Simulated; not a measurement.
Results of a calculation; reference values are marked as such.
All-electron atom: Ir4+ in [Kr] 4d10 4f14 5s1.5 5p6 5d5 6s0.5 (fractional occupations, a model configuration).

Code: a radial shooting solver on a logarithmic mesh with Libxc functionals. Model: Dirac Kohn-Sham, PBE, spin-unpolarised, spherical densities, finite nucleus; open shells are shared between the two j in proportion to 2j + 1; Fermi nuclear charge, rms radius 5.4032 fm.

Energy parts (hartree):
part                       energy
total                 -17848.9153
kinetic                20328.2896
electron-nucleus      -44649.9363
Hartree                 6819.8426
exchange-correlation    -347.1112

Orbitals (lengths in bohr, moments of r in powers of bohr; r(90%) holds 90 % of the orbital's charge):
| orbital | occ. | eigenvalue (hartree) | r(90%) | <r> | <r^4> |
|---|---|---|---|---|---|
| 1s1/2 | 2 | -2794.262 | 0.0318 | 0.01744 | 4.815e-07 |
| 2s1/2 | 2 | -490.0572 | 0.114 | 0.07297 | 0.00007087 |
| 2p1/2 | 2 | -469.6474 | 0.100 | 0.06017 | 0.00004232 |
| 2p3/2 | 4 | -409.8371 | 0.111 | 0.06848 | 0.00006393 |
| 3s1/2 | 2 | -116.0725 | 0.279 | 0.1899 | 0.002592 |
| 3p1/2 | 2 | -106.8986 | 0.271 | 0.1801 | 0.002270 |
| 3p3/2 | 4 | -93.80222 | 0.292 | 0.1954 | 0.003079 |
| 3d3/2 | 4 | -78.43795 | 0.265 | 0.1705 | 0.002061 |
| 3d5/2 | 6 | -75.60746 | 0.271 | 0.1751 | 0.002260 |
| 4s1/2 | 2 | -26.25809 | 0.608 | 0.4232 | 0.05934 |
| 4p1/2 | 2 | -22.38122 | 0.620 | 0.4266 | 0.06391 |
| 4p3/2 | 4 | -19.28368 | 0.668 | 0.4603 | 0.08623 |
| 4d3/2 | 4 | -12.91719 | 0.705 | 0.4717 | 0.1060 |
| 4d5/2 | 6 | -12.34189 | 0.722 | 0.4829 | 0.1162 |
| 5s1/2 | 1.5 | -5.43601 | 1.38 | 0.9690 | 1.598 |
| 4f5/2 | 6 | -4.24133 | 0.857 | 0.5289 | 0.2454 |
| 5p1/2 | 2 | -4.19885 | 1.51 | 1.046 | 2.252 |
| 4f7/2 | 8 | -4.12614 | 0.869 | 0.5364 | 0.2602 |
| 5p3/2 | 4 | -3.67580 | 1.64 | 1.134 | 3.115 |
| 5d3/2 | 2 | -1.97420 | 2.14 | 1.435 | 8.901 |
| 5d5/2 | 3 | -1.91286 | 2.19 | 1.471 | 9.828 |
| 6s1/2 | 0.5 | -1.58997 | 3.17 | 2.240 | 43.96 |

The highest occupied level is 6s1/2 at -43.265 eV. Summed over all electrons, <r^2> = 34.81 bohr^2, which gives a Langevin (diamagnetic) susceptibility term of -27.6 x 10^-6 cm^3/mol. The electron density at the nucleus is 1.82e+06 e/bohr^3. The density falls to 0.001 e/bohr^3 at r = 3.34 bohr.

Time and hardware: the run behind this took 0.23 s of wall time on one thread (processor not recorded).
